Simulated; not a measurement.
`B[CH2][GeH2][CH3]` + `C=CCN` → `BNCC=C` + `[CH3][GeH2][CH3]`  (ligand exchange at a B–C bond)

Computed with an electronic-structure code on PBE0-D4/def2-TZVP structures; ΔE is electronic, products minus reactants. CCSD(T)/CBS is the MP2 limit (def2-TZVPP, def2-QZVPP) plus CCSD(T) − MP2 in def2-TZVPP, frozen cores. DFT in def2-TZVPP. For Ge outer-core shells are correlated without core-valence functions, which leaves a few kJ/mol of doubt a bond. Scalar relativity is left out up to krypton. Each species was taken in one conformer, which may not be the lowest.

```
             level  ΔE (kJ/mol)
            PBE-D4       -139.2
         r2SCAN-D4       -140.0
              PBE0       -139.5
   CCSD/def2-TZVPP       -140.6
CCSD(T)/def2-TZVPP       -140.3
      HF/CBS(def2)       -146.4
     MP2/CBS(def2)       -138.2
    CCSD/CBS(def2)       -138.5
```

**Question.** What does CCSD(T)/CBS give? (Estimate.)

**Answer.** The calculation gave: -138.2 kJ/mol. The listed levels differ from it by -1.0, -1.8, -1.3, -2.4, -2.1, -8.2, 0.0, -0.3 kJ/mol.

Largest T1 diagnostic among the species: 0.012.

In def2-TZVPP, CCSD(T) changes the Hartree–Fock value by +6.3 kJ/mol (the triples alone add +0.4 kJ/mol) and MP2 changes it by +6.3 kJ/mol.

CCSD(T)/CBS has its own doubt, a few kJ/mol and more with outer-core shells, so smaller differences from it don't rank the levels.

Wall times of runs on species here (11 to 13 atoms): PBE-D4/def2-TZVPP single point (4 runs), 2 to 3.9 s each; PBE0-D4/def2-TZVP vibrational analysis (3 runs), 86 s to 4.2 min each. They ran on 2 to 4 threads of Arm Neoverse V1 or Arm Neoverse V2 (where recorded). Some hosts were shared, and the program was a development build.
